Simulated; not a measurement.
Born–Oppenheimer molecular dynamics of ClH₃Sn (5 atoms, charge 0, multiplicity 1). It starts from a relaxed structure.

Theory: RKS B3LYP/def2-SVP.

```
ensemble        : NVT, Langevin thermostat
time step       : 2.5 fs
steps asked     : 40
set temperature : 1000 K
friction        : 0.01 /fs
seed            : 653213
```

First frame:

```xyz
5
Properties=species:S:1:pos:R:3
Sn 0.000 0.000 -0.050
Cl 0.000 0.000 2.328
H 1.644 0.000 -0.535
H -0.822 1.424 -0.536
H -0.822 -1.424 -0.536
```

Question: What does the run give?

Answer: All steps were run.

```
steps done                                               : 40
time covered                                             : 100 fs
mean temperature over the second half                    : 593 K
spread of the potential energy over the second half      : 12.5 meV per atom
mean potential energy of the second half above the start : 45.0 meV per atom
```

The mean temperature of the second half is 41 % below the set value. A step of 2.5 fs is long for free X–H stretches (periods near 10 fs) and can bias their spread and the temperature. A run of 0.1 ps of so small a system gives no equilibrium averages.

Question: What happens to the structure?

Answer: The same pairs are bonded in the first frame and the last. Pairs count as bonded within 1.25 times the sum of covalent radii (0.12 Å more for H–H). Another seed would give other details.

Question: How do temperature and energy run in time?

Answer: 
```
time (fs)  T (K)  potential energy less start (eV)
        0    800                             0.000
      2.5    717                             0.143
        5    626                             0.325
      7.5    499                             0.360
       10    519                             0.299
     12.5    421                             0.406
       15    405                             0.477
     17.5    739                             0.244
       20    549                             0.345
     22.5    347                             0.445
       25    502                             0.387
     27.5    756                             0.261
       30    463                             0.373
     32.5    338                             0.434
       35    454                             0.272
     37.5    417                             0.327
       40    348                             0.362
     42.5    498                             0.240
       45    675                             0.121
     47.5    623                             0.239
       50    843                             0.197
     52.5    886                             0.081
       55    611                             0.175
     57.5    395                             0.233
       60    410                             0.216
     62.5    465                             0.196
       65    290                             0.262
     67.5    431                             0.217
       70    538                             0.157
     72.5    421                             0.254
       75    414                             0.282
     77.5    455                             0.256
       80    425                             0.291
     82.5    404                             0.340
       85    544                             0.253
     87.5    853                             0.169
       90    677                             0.317
     92.5    758                             0.178
       95    995                             0.127
     97.5    823                             0.245
      100    817                             0.280
```

The run took 87 s on 1 thread of Arm Neoverse V1, on a shared host, peak memory 0.11 GiB.
